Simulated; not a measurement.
Reactions of CH$_{8}$AlGaSi (`C[SiH2][AlH][GaH2]`).

Calculated with an electronic-structure code (gas phase, PBE0-D4/def2-TZVP geometries, no zero-point term in ΔE). CCSD(T)/CBS is the MP2 limit (def2-TZVPP, def2-QZVPP) plus CCSD(T) − MP2 in def2-TZVPP, frozen cores. This one scheme is used for every species, atoms too. For atomizations the MP2-based limit and the directly extrapolated one differ by several kJ/mol either way, and by 10 to 25 for some Ge, Se and Sn compounds, so smaller differences from it don't rank the levels. DFT in def2-TZVPP. B3LYP here is the variant with VWN-RPA as its local correlation; programs differ in this. No spin–orbit coupling; open shells (•) take unrestricted orbitals. Spin–orbit coupling would lower the free atoms: a little for Al, C, Si; clearly for Ga. For As, Ga outer-core shells are correlated without core-valence functions, so the limit isn't a true one: a few kJ/mol of doubt a bond, and 10 to 20 or more in all where bonds break to atoms. Scalar relativity is left out up to krypton. Each species was taken in one conformer, which may not be the lowest. Close contacts that the SMILES don't draw, and that count in the energies: Ga···O 2.19 Å in `C[C](=O)[AlH][GaH2]`; Ga···O 2.22 Å in `CO[CH2][AlH][GaH2]`; Ga···O 2.39 Å in `C=C(O)[CH2][GaH2]`; Cl···Al 2.46 Å in `C[SiH2][AlH][CH2]Cl`.

```csv
reaction,B3LYP-D4 (kcal/mol),CCSD/CBS(def2) (kcal/mol),PBE-D4 (kcal/mol),PBE0-D4 (kcal/mol)
`C[SiH2][AlH][GaH2]` + `CC=O` → `C[C](=O)[AlH][GaH2]` + `C[SiH3]`,-0.5,-0.7,1.3,1.4
`C[SiH2][AlH][GaH2]` → `[CH3][AlH][SiH2][GaH2]`,-3.5,-3.1,-3.9,-3.6
`C[SiH2][AlH][GaH2]` → Al• + C• + Ga• + 8 H• + Si•,817.1,815.4,815.5,814.6
`C[SiH2][AlH][GaH2]` → `C[SiH]([AlH2])[GaH2]`,0.3,0.8,0.1,0.3
`C[SiH2][AlH][GaH2]` + `N[AsH]O` → `C[SiH2][AsH]O` + `[NH2][AlH][GaH2]`,-28.9,-29.1,-25.6,-26.6
`C[SiH2][AlH][GaH2]` + `O[SiH3]` → `C[SiH2][AlH][O][SiH3]` + `[GaH3]`,-33.7,-33.0,-28.0,-29.6
`C[SiH2][AlH][GaH2]` + `[CH3][Al]([CH3])[Cl]` → `[CH3][Al]([Cl])[GaH2]` + `[CH3][AlH][SiH2]C`,1.6,1.7,1.9,1.9
`C[SiH2][AlH][GaH2]` + `COC` → `CO[CH2][AlH][GaH2]` + `C[SiH3]`,-0.1,-0.1,2.4,2.3
`C[SiH2][AlH][GaH2]` + `C=C(O)CO` → `C=C(O)[CH2][GaH2]` + `C[SiH2][AlH][OH]`,-47.1,-49.7,-43.1,-44.3
`C[SiH2][AlH][GaH2]` + `[SiH3]O[SiH2]CCl` → `C[SiH2][AlH][CH2]Cl` + `[SiH3]O[SiH2][GaH2]`,2.1,2.8,-0.9,0.5
```

**Question.** Give the CCSD(T)/CBS values in the same order. (Best estimate.)

**Answer.** The calculation gave: -1.8, -3.6, 822.7, 0.3, -28.8, -32.5, 1.7, -0.9, -49.9, 1.3 kcal/mol.

Largest T1 diagnostic: 0.018, for Al•.

Wall times of runs on species here (4 to 14 atoms): PBE-D4/def2-TZVPP single point (23 runs), 0.75 to 3.8 s each on 2 to 4 threads, plus one NVIDIA H100 GPU for one of the runs; B3LYP-D4/def2-TZVPP single point (23 runs), 0.9 to 8 s each on 2 to 4 threads, plus one NVIDIA H100 GPU for one of the runs; PBE0-D4/def2-TZVP relaxation (23 runs), 2.3 s to 3.5 min each on 2 to 4 threads, plus one NVIDIA H100 GPU for 2 of the runs; PBE0-D4/def2-TZVP vibrational analysis (20 runs), 14 s to 3.6 min each on 2 to 4 threads, plus one NVIDIA H100 GPU for 2 of the runs. They ran on various AMD EPYC, Arm Neoverse and Intel Xeon processors (where recorded). Some hosts and some GPUs were shared with other jobs. The program was a development build.
